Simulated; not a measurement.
The gradient vanishes at this geometry of [Ta(O)F2]+ (point group Cs).

```xyz
4

Ta     0.2089     0.4685     0.1784
O      1.4045    -0.6119    -0.3512
F     -0.7113    -0.4867     1.4411
F     -0.9021     0.6300    -1.2682
```
Charge +1, spin multiplicity 1.

Task: Minimum or saddle, according to PBE/def2-TZVP with def2 ECPs, unrestricted?

Result: Minimum. Vibrational wavenumbers (cm⁻¹): 174, 250, 283, 731, 743, 1029. No other multiplicity that converged ends lower. At this point <S²> = 0.00. Spin–orbit coupling is left out, which matters for heavy atoms.
